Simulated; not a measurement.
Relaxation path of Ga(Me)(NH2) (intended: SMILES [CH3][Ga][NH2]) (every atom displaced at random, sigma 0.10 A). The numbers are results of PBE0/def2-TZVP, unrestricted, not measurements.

```xyz
8

Ga     0.4342     0.3357     1.0058
C     -0.1642     1.2364    -0.7607
H     -1.2485     1.8217    -0.6539
H     -0.1946     0.4573    -1.5239
H      0.3301     2.0969    -1.0818
N      0.3362    -1.7035     0.8875
H     -0.3086    -1.9503     0.2936
H      0.8154    -2.2942     1.8334
```
Charge 0, spin multiplicity 2.

Energy above the end point at the optimiser's evaluations (trial steps that it rejected included):

```
evaluation  kcal/mol
----------  --------
1              46.24
2               5.01
3               0.92
4               0.31
5               0.75
6               0.04
7               0.02
8               0.01
9               0.01
10              0.00
11              0.00
12              0.00
13              0.00
14              0.00
15              0.00
16              0.00
17              0.00
18              0.00
19              0.00
20              0.00
21              0.00
22              0.00
23              0.00
24              0.00
```

Distances along the way (Å):

| evaluation | Ga1–N6 | N6–H8 | C2–H3 |
|---|---|---|---|
| 1 | 2.04 | 1.21 | 1.24 |
| 5 | 1.84 | 1.03 | 1.09 |
| 10 | 1.83 | 1.01 | 1.09 |
| 14 | 1.83 | 1.01 | 1.09 |
| 19 | 1.83 | 1.01 | 1.09 |
| 24 | 1.83 | 1.01 | 1.09 |

Outcome: the intended bonds are there; minimum (C1). <S²> = 0.75.
